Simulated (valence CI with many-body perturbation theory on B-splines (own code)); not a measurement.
Results of a calculation; reference values are marked as such.
Fm LX: magnetic and hyperfine properties of the levels

Level of theory: configuration interaction combined with many-body perturbation theory (CI+MBPT): five valence electrons over a frozen Dirac-Fock core [Kr], radial functions for each j: 7 s, 7 p, 8 d, 6 f, 4 g, 1 h, with the one-electron correlation potential Σ1, the two-electron term Σ2, the three-electron term Σ3, Breit, model QED; selected CI, second order for the rest (own B-spline code, finite nucleus).

The last digits are not significant, and no measured levels were compared; by estimate large intervals hold to a few tenths of a per cent, small ones and those within an open d or f shell to about a per cent. The list stops below the first excitations out of the core. Only levels of the ground parity were solved; by the run's estimate the other parity begins above the list, which can be wrong where configurations are misplaced.

A/g_I is the dipole constant over the nuclear g factor μ/I (μ in nuclear magnetons, uniformly magnetised nucleus), B/Q the quadrupole constant per barn. Both hold the static response of the core; the bare values leave it out. Large factors of s and p1/2 electrons are usually good to 5 to 10 %; those of open d and f shells near neutrality can be off by tens of per cent, and small factors of p3/2, d and f electrons come from cancelling terms and can be off by a factor of two or in sign, in half-filled shells by more. B is blank for J = 1/2, where it vanishes, and for nearly pure S terms. Energies count from the lowest level.

Levels are named by their leading jj configuration (3d3/2^4 stands for four electrons in 3d with j = 3/2), which in mixed levels can hold well under half, so a name can repeat and another be missing. Letters in brackets count levels of one name in rising energy.

```tsv
Level	E (eV)	g	A/g_I (MHz)	A/g_I bare	B/Q (MHz/b)	B/Q bare
(4d3/2^4 4d5/2) J=5/2	0.00	1.226	31600	33200	70600	67700
(4d3/2^3 4d5/2^2) J=5/2 [a]	80.10	1.318	16200	18500	21400	20300
(4d3/2^3 4d5/2^2) J=7/2 [a]	86.79	1.170	35700	36900	82000	79300
(4d3/2^3 4d5/2^2) J=3/2 [a]	87.91	1.112	49400	50200	62500	60300
(4d3/2^3 4d5/2^2) J=11/2	88.14	1.090	49200	49800	-12400	-12800
(4d3/2^3 4d5/2^2) J=9/2	91.22	1.127	43200	44000	78500	75700
(4d3/2^3 4d5/2^2) J=5/2 [b]	93.58	1.119	44900	45700	-8150	-7750
(4d3/2^3 4d5/2^2) J=7/2 [b]	95.87	1.055	54900	55300	-92400	-89300
(4d3/2^3 4d5/2^2) J=1/2	96.43	1.700	-32000	-26700		
(4d3/2^3 4d5/2^2) J=3/2 [b]	107.23	0.810	88800	87300	-88400	-85500
(4d3/2^2 4d5/2^3) J=5/2 [a]	166.02	1.344	8460	10800	2450	2390
(4d3/2^2 4d5/2^3) J=7/2 [a]	171.60	1.209	30300	31700	-1430	-1400
(4d3/2^2 4d5/2^3) J=11/2	172.34	1.094	47500	48100	591	601
(4d3/2^2 4d5/2^3) J=9/2 [a]	173.26	1.142	40300	41300	-3890	-3780
(4d3/2^2 4d5/2^3) J=1/2 [a]	175.82	0.406	153000	148000		
(4d3/2^2 4d5/2^3) J=13/2	175.84	1.067	51700	52100	-14.3	14.7
(4d3/2^2 4d5/2^3) J=3/2 [a]	176.99	1.156	38900	39900	174	117
(4d3/2^2 4d5/2^3) J=5/2 [b]	177.41	1.019	58900	58900	-4000	-3820
(4d3/2^2 4d5/2^3) J=9/2 [b]	181.01	1.102	46500	47200	848	824
(4d3/2^2 4d5/2^3) J=7/2 [b]	182.26	0.982	64600	64400	-2240	-2150
(4d3/2^2 4d5/2^3) J=3/2 [b]	183.12	0.866	81700	80600	4240	4180
(4d3/2^2 4d5/2^3) J=5/2 [c]	183.17	1.052	53800	54100	3120	2960
(4d3/2^2 4d5/2^3) J=1/2 [b]	186.99	1.734	-47100	-41900		
(4d3/2^2 4d5/2^3) J=7/2 [c]	187.48	1.027	58000	58200	1970	1890
(4d3/2^2 4d5/2^3) J=9/2 [c]	192.56	1.102	46400	47100	11200	10900
(4d3/2^2 4d5/2^3) J=3/2 [c]	200.75	1.178	35400	36600	-9680	-9420
(4d3/2^2 4d5/2^3) J=5/2 [d]	203.79	1.175	35400	36600	8470	8240
```

Timing: the calculation behind this took 3.4 min of wall time on one thread of Arm Neoverse V1. The host was shared, so the time is rough.
